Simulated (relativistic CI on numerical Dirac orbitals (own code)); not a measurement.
## What each ingredient does to the levels of Cn VIII

Base calculation: Dirac-Coulomb-Breit CI, separate exchange-only KLI orbitals for each configuration, model QED, unscaled Slater integrals.

Configuration list (outside the closed core [Xe] 4f14 5d10 5f14): 6s²6p⁶6d⁵, 6s²6p⁶6d⁴7s, 6s²6p⁶6d⁴6f, 6s²6p⁶6d³7s7p, 6s²6p⁶6d⁴7p, 6s²6p⁵6d⁶, 6s²6p⁶6d³6f7s, 6s²6p⁶6d⁴8s, 6s6p⁶6d⁶, 6s²6p⁶6d³7s², 6s²6p⁶6d²6f7s², 6s²6p⁶6d²7s²7p, 6s²6p⁶6d²7s²8s, 6p⁶6d⁷, 6p⁵6d⁸. Double excitations out of closed p, d and f shells are left out; levels of such configurations are missing from the list, as are those of other unlisted configurations, and high levels can miss mixing partners.

Variants: (1) one mean potential for all configurations; (2) only the first configuration. Shifts of the energy above 6s²6p⁶6d⁵ ⁶S5/2, in cm⁻¹, for the lowest level and the first level of each name with at least 55 % of one term (blank where a level changes its place among those of its configuration and J or its character, or is not in the variant):

| Level | Base | Δ(1) | Δ(2) |
| --- | --- | --- | --- |
| 6s²6p⁶6d⁵ ⁶S5/2 | 0.0 | 0.0 | 0.0 |
| 6s²6p⁶6d⁵ ⁴D1/2 | 63756.9 | -411.9 | +4427.6 |
| 6s²6p⁶6d⁵ ²I11/2 | 65295.7 | -346.7 | -829.6 |
| 6s²6p⁶6d⁵ ²I13/2 | 71932.2 | -342.6 | -1279.1 |
| 6s²6p⁶6d⁵ ⁴F5/2 | 79713.1 | -258.9 | +2407.1 |
| 6s²6p⁶6d⁴7s ⁶D3/2 | 85835.1 | -601.2 |  |
| 6s²6p⁶6d⁵ ²G9/2 | 95312.9 | -279.1 | +2338.6 |
| 6s²6p⁶6d⁴7s ⁶D5/2 | 97193.5 | -615.3 |  |
| 6s²6p⁶6d⁵ ²H11/2 | 107268.9 | -503.0 | -3.5 |
| 6s²6p⁶6d⁴7s ⁴H11/2 | 134150.8 | -636.7 |  |
| 6s²6p⁶6d⁴7s ⁴H13/2 | 138892.8 | -630.9 |  |
| 6s²6p⁶6d⁴7s ⁴D1/2 | 149040.6 | -635.2 |  |

At this charge configurations can still be misplaced by up to about 7 % of their energy. Terms inside the open d or f shell come out 10 to 20 % too wide with unscaled integrals. Levels and lines within the n = 5 or 6 shells can be off by up to 10 % or somewhat more, and those that change n by about 2 %, since core polarisation is missing.

Ionisation energy from the two ground configurations alone: base 98.57 eV.

LS names give the leading component of a level, which can be under half, so a name can repeat, a term be missing and a line seem to break the LS rules.

Time and hardware: 3 timed runs behind this took 0.23 to 3.8 s of wall time each, on one thread of Arm Neoverse N1. The hosts were shared with other jobs, which can slow a run.
